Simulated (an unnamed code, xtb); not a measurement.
Species: sum formula GaBrCl2, charge 0, multiplicity 1. SMILES: [Cl][Ga]([Cl])[Br]

Atoms: Cl1, Ga2, Cl3, Br4. Bonds: Cl1-Ga2, Ga2-Cl3, Ga2-Br4.

Optimised bond lengths (Å) and angles (degrees) at several levels: GFN-FF with xtb; GFN2-xTB with xtb; HF/def2-TZVP with the unnamed code; SVWN5/def2-TZVP with the unnamed code; PBE/def2-TZVP with the unnamed code; r2SCAN/def2-TZVP with the unnamed code; MP2/def2-TZVP with the unnamed code (frozen core: only the valence s and p electrons are correlated, with the Ga 3d shell frozen).

| coordinate | GFN-FF | GFN2-xTB | HF/def2-TZVP | SVWN5/def2-TZVP | PBE/def2-TZVP | r2SCAN/def2-TZVP | MP2/def2-TZVP |
|---|---|---|---|---|---|---|---|
| Cl1-Ga2 | 2.148 | 2.085 | 2.123 | 2.099 | 2.134 | 2.114 | 2.129 |
| Ga2-Cl3 | 2.148 | 2.085 | 2.123 | 2.099 | 2.134 | 2.114 | 2.129 |
| Ga2-Br4 | 2.301 | 2.286 | 2.269 | 2.235 | 2.275 | 2.253 | 2.272 |
| Cl1-Ga2-Cl3 | 120.0 | 124.4 | 119.2 | 119.2 | 119.2 | 119.2 | 119.3 |
| Cl1-Ga2-Br4 | 120.0 | 117.8 | 120.4 | 120.4 | 120.4 | 120.4 | 120.4 |
